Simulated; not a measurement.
Results of a calculation; reference values are marked as such.
Q: Coulomb parameter of the 5f shell of the fermium ion Fm+ in the model configuration [Rn] 5f10.5 7s1 7p1.5, as a second difference U = [E(n + 1) + E(n - 1) - 2 E(n)] / (1)^2 with all orbitals relaxed. "Bare": the charge of the atom changes with n. "Screened": the 7p shell takes up the change at fixed total charge, which measures U(5f,5f) + U(7p,7p) - 2 U(5f,7p). Level of theory: scalar-relativistic Kohn-Sham, r2SCAN, spin-unpolarised, spherical densities, finite nucleus; meta-GGA in the generalised Kohn-Sham scheme; Fermi nuclear charge, rms radius 5.89 fm (estimated from 0.836 A^(1/3) + 0.57 fm) (a radial shooting solver on a logarithmic mesh with Libxc functionals). Estimate both.

A: U(bare) = 14.140 eV, U(screened by 7p) = 6.703 eV, against the Slater integral F0(5f,5f) = 23.683 eV with frozen orbitals.

Timing: 5 timed runs behind this took 0.16 to 0.18 s of wall time each (median 0.17 s), on one thread (processor not recorded).
